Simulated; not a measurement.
Results of a calculation; reference values are marked as such.
Fm, configuration [Rn] 5f13 7s1 (not the ground configuration).

Code: a radial shooting solver on a logarithmic mesh with Libxc functionals. Model: scalar-relativistic Kohn-Sham, PBEsol, spin-polarised, spherical densities, point nucleus; open shells are filled with parallel spins first (spin-orbit coupling, left out, can overturn this in heavy ions).

Energy parts (hartree):
part                       energy
total                 -34725.5623
kinetic                42673.9725
electron-nucleus      -89641.8657
Hartree                12785.6086
exchange-correlation    -543.2776

Orbitals (lengths in bohr, moments of r in powers of bohr; <r^-3> diverges for s and p1/2):
| orbital | occ. | eigenvalue (hartree) | <r^2> | <r^-3> | <r^4> |
|---|---|---|---|---|---|
| 1s up | 1 | -5253.091 | 0.0002039 | - | 1.228e-07 |
| 1s down | 1 | -5253.091 | 0.0002039 | - | 1.228e-07 |
| 2s up | 1 | -1014.838 | 0.003014 | - | 0.00001611 |
| 2s down | 1 | -1014.838 | 0.003014 | - | 0.00001611 |
| 2p up | 3 | -813.4612 | 0.002845 | 68410 | 0.00001625 |
| 2p down | 3 | -813.4609 | 0.002845 | 68410 | 0.00001625 |
| 3s up | 1 | -262.6424 | 0.01937 | - | 0.0005676 |
| 3s down | 1 | -262.6377 | 0.01937 | - | 0.0005675 |
| 3p up | 3 | -207.8788 | 0.02162 | 17160 | 0.0007313 |
| 3p down | 3 | -207.8738 | 0.02162 | 17160 | 0.0007313 |
| 3d up | 5 | -166.8537 | 0.01815 | 1750 | 0.0005721 |
| 3d down | 5 | -166.8496 | 0.01815 | 1750 | 0.0005721 |
| 4s up | 1 | -69.84510 | 0.08786 | - | 0.01101 |
| 4s down | 1 | -69.84182 | 0.08786 | - | 0.01101 |
| 4p up | 3 | -52.04918 | 0.1055 | 4714 | 0.01612 |
| 4p down | 3 | -52.04632 | 0.1055 | 4714 | 0.01612 |
| 4d up | 5 | -36.42359 | 0.1140 | 445.3 | 0.01979 |
| 4d down | 5 | -36.42039 | 0.1140 | 445.3 | 0.01979 |
| 4f up | 7 | -20.61577 | 0.1078 | 102.7 | 0.02009 |
| 4f down | 7 | -20.61102 | 0.1078 | 102.7 | 0.02008 |
| 5s up | 1 | -15.87523 | 0.3581 | - | 0.1790 |
| 5s down | 1 | -15.86112 | 0.3579 | - | 0.1788 |
| 5p up | 3 | -10.17298 | 0.4649 | 1219 | 0.3074 |
| 5p down | 3 | -10.15523 | 0.4646 | 1220 | 0.3070 |
| 5d up | 5 | -4.82860 | 0.6295 | 96.37 | 0.5973 |
| 5d down | 5 | -4.80817 | 0.6292 | 96.48 | 0.5970 |
| 5f up | 7 | -0.02544 | 2.001 | 10.66 | 19.16 |
| 5f down | 6 | -0.00476 | 1.995 | 10.66 | 22.30 |
| 6s up | 1 | -2.05920 | 1.776 | - | 4.612 |
| 6s down | 1 | -2.04062 | 1.779 | - | 4.622 |
| 6p up | 3 | -0.79416 | 3.083 | 166.8 | 15.11 |
| 6p down | 3 | -0.77797 | 3.070 | 166.7 | 14.91 |
| 7s up | 1 | -0.12253 | 19.49 | - | 631.8 |

The highest occupied level is 5f down at -0.130 eV. Spin moment in Bohr magnetons: 2. Summed over all electrons, <r^2> = 81.11 bohr^2, which gives a Langevin (diamagnetic) susceptibility term of -64.2 x 10^-6 cm^3/mol.

Empty levels of this run are not shown, since the potential may be unsettled where no density lies.

The run behind this took 3 s of wall time on one thread (processor not recorded).
